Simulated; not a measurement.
Species: N4H (charge +1, singlet). It need not be the lowest isomer of its formula. 
Geometry from a B3LYP-D3(BJ)/def2-TZVP optimisation:
SMILES: N#N.N#[NH+]
```xyz
5

N      0.0000     0.0000    -2.3701
N      0.0000     0.0000    -1.2824
H      0.0000     0.0000     0.0000
N      0.0000     0.0000     1.2824
N      0.0000     0.0000     2.3701
```
Charge +1, spin multiplicity 1.

Basis-set convergence of Hartree-Fock and MP2 correlation energies (hartree) with the program. Correlated levels leave the core frozen unless marked. No spin-orbit coupling. Non-relativistic.

```
basis        functions       E(HF)  E(corr, MP2)
-----------  ---------  ----------  ------------
aug-cc-pVDZ        101  -218.12945      -0.64485
aug-cc-pVTZ        207  (withheld)    (withheld)
```

Some entries are withheld; supply them.


- aug-cc-pVTZ, E(HF): -218.18250
- aug-cc-pVTZ, E(corr, MP2): -0.76767
